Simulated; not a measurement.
Consider the ligand exchange at a Ge–O bond: `CC(=O)[O][Ge]([F])([F])[F]` + HBr → `[F][Ge]([F])([F])[Br]` + `CC(=O)O`.

Gas-phase electronic energies from the program, PBE0-D4/def2-TZVP geometries. CBS: MP2 limit from def2 TZ/QZ plus the TZ coupled-cluster correction, frozen cores. Functionals use def2-TZVPP. For Br, Ge outer-core shells are correlated without core-valence functions, which leaves a few kJ/mol of doubt a bond. Scalar relativity is left out up to krypton. One conformer a species, not always the lowest. Close contacts that the SMILES don't draw, and that count in the energies: Ge···O 2.15 Å in `CC(=O)[O][Ge]([F])([F])[F]`.

| level | ΔE (kJ/mol) |
| --- | --- |
| BLYP | -52.4 |
| r2SCANh | -38.3 |

Problem. What does CCSD(T)/CBS give? (Best estimate.)

Solution. The calculation gave: -36.8 kJ/mol. The listed levels differ from it by -15.6, -1.5 kJ/mol.

Largest T1 diagnostic among the species: 0.015.

From r2SCAN to r2SCAN0 (25 % exact exchange), in def2-TZVPP and without D4, ΔE moves by −3.2 kJ/mol. The D4 term adds +4.5 kJ/mol with B3LYP and +2.8 kJ/mol with PBE0; it sums over pairs of atoms, weighted by their polarisabilities, and B3LYP, whose exchange is more repulsive, gets the larger term.

B3LYP here is the variant with VWN-RPA as its local correlation; programs differ in this.

CCSD(T)/CBS has its own doubt, a few kJ/mol and more with outer-core shells, so smaller differences from it don't rank the levels.

Wall-clock times of runs on species here (2 to 11 atoms): PBE0-D4/def2-TZVPP single point (4 runs), 0.5 to 7 s each on 2 to 4 threads, plus one NVIDIA H100 GPU for one of the runs; PBE0-D4/def2-TZVP vibrational analysis (4 runs), 3.5 s to 2.4 min each on 2 to 4 threads, plus one NVIDIA H100 GPU for one of the runs. They ran on AMD EPYC 7R13 or Arm Neoverse V1 (where recorded). Some hosts and some GPUs were shared, and the program was a development build.
